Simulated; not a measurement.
Dispersion coefficients C6 (hartree bohr^6) between ground-configuration atoms and ions, from the Casimir-Polder integral (3/pi) of alpha_A(iw) alpha_B(iw). Calculated with a radial shooting solver on a logarithmic mesh with Libxc functionals: scalar-relativistic Kohn-Sham, LB94 model potential, spin-polarised, spherical densities, finite nucleus; open shells are filled with parallel spins first (spin-orbit coupling, left out, can overturn this in heavy ions); Fermi nuclear charge, rms radius of each element as measured or else 0.836 A^(1/3) + 0.57 fm. Response by self-consistent Sternheimer equations with the Hartree and adiabatic LDA kernel, the relativistic mass of each level held fixed and spin-orbit coupling left out. For heavy and open-shell atoms this level of theory can miss by tens of per cent.

C6,Ag3+,Nd3+,Ge3+,Fe3+,Rh,Ac,Si
Ag3+,18.56,,,,,,
Nd3+,27.44,41.11,,,,,
Ge3+,14.12,21.55,12.00,,,,
Fe3+,9.212,13.49,6.882,4.615,,,
Rh,63.75,100.1,59.50,30.38,325.4,,
Ac,144.7,232.1,147.1,68.09,870.3,2488,
Si,57.23,91.72,56.68,26.90,320.5,874.1,321.9

Static polarisabilities (bohr^3): Ag3+ ([Kr] 4d8) 4.065, Nd3+ ([Xe] 4f3) 6.845, Ge3+ ([Ar] 3d10 4s1) 5.144, Fe3+ ([Ar] 3d5) 1.865, Rh ([Kr] 4d8 5s1) 39.89, Ac ([Rn] 6d1 7s2) 145.1, Si ([Ne] 3s2 3p2) 39.95. The combination rule 2 Ca Cb / ((alpha_b/alpha_a) Ca + (alpha_a/alpha_b) Cb) gives 863.9 for Ac-Si, against 874.1 from the integral.

Run times: 7 timed runs behind this took 0.47 to 2.5 s of wall time each (median 1.1 s), on one thread (processor not recorded).
